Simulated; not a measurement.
Task: All-electron atom: Bk3.75+ in [Ne] 3s2 3p5.25 3d10 4s2 4p6 4d10 4f14 5s2 5p6 5d10 5f8 6s2 6p6 (fractional occupations, a model configuration). Calculated with a radial shooting solver on a logarithmic mesh with Libxc functionals: Dirac Kohn-Sham, BLYP, spin-unpolarised, spherical densities, finite nucleus; open shells are shared between the two j in proportion to 2j + 1; Fermi nuclear charge, rms radius 5.82 fm (estimated from 0.836 A^(1/3) + 0.57 fm). Some entries of the table are withheld. Estimate them.

| orbital | occ. | eigenvalue (Ry) | <1/r> (bohr^-1) | <r^2> (bohr^2) |
|---|---|---|---|---|
| 1s1/2 | 2 | -9691.982 | 135.0 | 0.0002249 |
| 2s1/2 | 2 | -1854.921 | 34.60 | 0.003279 |
| 2p1/2 | 2 | -1795.169 | 34.62 | (1) |
| 2p3/2 | 4 | -1427.448 | 24.25 | (2) |
| 3s1/2 | 2 | -481.0516 | 12.54 | 0.02119 |
| 3p1/2 | 1.75 | -453.2688 | 12.46 | 0.01889 |
| 3p3/2 | 3.5 | -367.0050 | 9.705 | 0.02489 |
| 3d3/2 | 4 | -322.9675 | (3) | 0.01852 |
| 3d5/2 | 6 | -305.9737 | (4) | 0.02010 |
| 4s1/2 | 2 | -129.2499 | 5.399 | 0.09663 |
| 4p1/2 | 2 | -116.3558 | 5.297 | (5) |
| 4p3/2 | 4 | -93.07808 | 4.348 | (6) |
| 4d3/2 | 4 | -72.54558 | 4.179 | 0.1185 |
| 4d5/2 | 6 | -68.31922 | 3.993 | 0.1265 |
| 4f5/2 | 6 | -41.29391 | 3.761 | 0.1150 |
| 4f7/2 | 8 | -40.11931 | 3.691 | 0.1188 |
| 5s1/2 | 2 | -31.75031 | 2.445 | 0.3985 |
| 5p1/2 | 2 | -26.47265 | 2.337 | 0.4258 |
| 5p3/2 | 4 | -20.54395 | 1.976 | 0.5413 |
| 5d3/2 | 4 | -12.74711 | 1.762 | 0.6574 |
| 5d5/2 | 6 | -11.85074 | 1.689 | 0.7047 |
| 6s1/2 | 2 | -6.87239 | 1.040 | 1.868 |
| 6p1/2 | 2 | -5.25770 | 0.9337 | 2.270 |
| 6p3/2 | 4 | -4.23715 | 0.7861 | 3.021 |
| 5f5/2 | 3.42857 | -3.34451 | 1.217 | 1.399 |
| 5f7/2 | 4.57143 | -3.21304 | 1.187 | 1.471 |

Result: 
(1) 2p1/2 <r^2> (bohr^2): 0.002227
(2) 2p3/2 <r^2> (bohr^2): 0.003383
(3) 3d3/2 <1/r> (bohr^-1): 9.608
(4) 3d5/2 <1/r> (bohr^-1): 9.085
(5) 4p1/2 <r^2> (bohr^2): 0.09546
(6) 4p3/2 <r^2> (bohr^2): 0.1213

The run behind this took 0.31 s (wall time) on one thread of Intel Xeon Platinum 8259CL. The host was shared with other jobs.
